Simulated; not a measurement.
Results of a calculation; reference values are marked as such.
All-electron atom: the curium ion Cm25+ in [Xe] 4f14 5d3 (the NIST ground configuration). Level of theory: scalar-relativistic Kohn-Sham, SCAN, spin-polarised, spherical densities, finite nucleus; open shells are filled with parallel spins first (spin-orbit coupling, left out, can overturn this in heavy ions); meta-GGA in the generalised Kohn-Sham scheme; Fermi nuclear charge, rms radius 5.8153 fm (a radial shooting solver on a logarithmic mesh with Libxc functionals).

Unscreened Slater integrals over Kohn-Sham orbitals (cm^-1). They are taken over the spin-up orbitals.

integral    value
F0(5d,5d)  279200
F2(5d,5d)  148740
F4(5d,5d)  103030
F0(5d,5p)  290520
F2(5d,5p)  154350
G1(5d,5p)  194260
G3(5d,5p)  124090
F0(5d,5s)  301350
G2(5d,5s)  141000
F0(5d,4f)  347830
F2(5d,4f)  104850
F4(5d,4f)   53173
G1(5d,4f)   30201
G3(5d,4f)   32478
G5(5d,4f)   27487
F0(5p,5p)  304030
F2(5p,5p)  164490
F0(5p,5s)  317180
G1(5p,5s)  210830
F0(5p,4f)  371520
F2(5p,4f)  121100
G2(5p,4f)   36810
G4(5p,4f)   34465
F0(5s,5s)  333270
F0(5s,4f)  399890
G3(5s,4f)   46324
F0(4f,4f)  618080
F2(4f,4f)  321970
F4(4f,4f)  208710
F6(4f,4f)  152230

Derived for the open shells (J is the average intra-shell exchange parameter used in DFT+U). 5d: Racah B = F2/49 - 5 F4/441 = 1867 cm^-1, C = 35 F4/441 = 8177 cm^-1, C/B = 4.38, F4/F2 = 0.693, J = (F2 + F4)/14 = 17980 cm^-1.

The calculation behind this needed 0.28 s of wall time on one thread (processor not recorded).
